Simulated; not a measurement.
Reactions of `BO[Si](O)(O)O`.

Isolated molecules relaxed with PBE0-D4/def2-TZVP; ΔE leaves out vibrations. CCSD(T)/CBS adds triple-zeta CCSD(T) − MP2 to the extrapolated MP2 energy (def2 sets, frozen cores). This one scheme is used for every species. Functionals use def2-TZVPP. For Ge outer-core shells are correlated without core-valence functions, which leaves a few kJ/mol of doubt a bond. Scalar relativity is left out up to krypton. Each species was taken in one conformer, which may not be the lowest.

```
                                                                        reaction  ωB97M-V (kcal/mol)  CCSD(T)/CBS(def2) (kcal/mol)
                             `BO[Si](O)(O)O` + `CNC` → `CN(C)[Si](O)(O)O` + `BO`                 8.9                           9.3
             `BO[Si](O)(O)O` + `S[CH2][GeH3]` → `BS[CH2][GeH3]` + `O[Si](O)(O)O`                 5.5                           4.8
                   `BO[Si](O)(O)O` + `C[SiH2]CF` → `BC[SiH2]CF` + `O[Si](O)(O)O`                26.4                          26.2
                               `BO[Si](O)(O)O` + `CCO` → `CCO[Si](O)(O)O` + `BO`                -4.0                          -3.7
`BO[Si](O)(O)O` + `C[CH2][AlH][CH3]` → `[BH2][Al]([CH3])[CH2]C` + `O[Si](O)(O)O`                40.1                          38.4
                     `BO[Si](O)(O)O` + `B[SiH2]O` → `BO[SiH2]B` + `O[Si](O)(O)O`                -2.9                          -3.0
```

Largest T1 diagnostic: 0.014, for `BO`.

Wall-clock times of runs on species here (5 to 16 atoms): PBE0-D4/def2-TZVPP single point (15 runs), 0.65 to 9.6 s each on 2 to 4 threads, plus one NVIDIA H100 GPU for 2 of the runs; PBE0-D4/def2-TZVP vibrational analysis (12 runs), 13 s to 4.1 min each on 2 to 4 threads, plus one NVIDIA H100 GPU for one of the runs. They ran on various AMD EPYC, Arm Neoverse and Intel Xeon processors (where recorded). Some hosts and some GPUs were shared with other jobs. The program was a development build.
